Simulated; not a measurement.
Coupled-cluster diagnostics for Si4⁺.

Geometry of the doublet (r2SCAN-D4/def2-TZVP):

```tsv
atom	x (Å)	y (Å)	z (Å)
Si1	-0.956	-0.503	0.132
Si2	0.965	0.504	-0.081
Si3	2.934	1.539	-0.348
Si4	-2.943	-1.540	0.297
```

Correlated methods freeze 20 core orbitals. The geometry of the doublet was relaxed on an unsound state (⟨S²⟩ 1.42, where a pure state has 0.75). Another isomer (doublet) lies 2.71 eV lower at PBE0-D4/def2-TZVP; other spin states weren't run for this one.

(1) Estimate the CCSD(T) correlation energy, the shares of MP2 and (T), T1 and the reference's ⟨S²⟩ for: charge 1, doublet, own geometry in def2-TZVPP; and the rough time on 4 threads of Arm Neoverse N1 on a shared host.

Results:

(1) 
| state | basis | correlation (eV) | MP2 share (%) | (T) share (%) | T1 | ⟨S²⟩ (pure) | wall time | remarks |
| --- | --- | --- | --- | --- | --- | --- | --- | --- |
| charge 1, doublet, own geometry | def2-TZVPP | -11.227 | 76.4 | 7.9 | 0.074 | 2.22 (0.75) | 63 s | large T1 (0.074), spin-contaminated (⟨S²⟩ 2.22) |
Customary marks for T1 are 0.02 (closed shells), 0.045 (open shells) and about 0.05 (3d metals). T1 exceeds 0.02 in 1 of 1 rows and 0.045 in 1; the higher it lies, the less the single-reference result can be trusted.
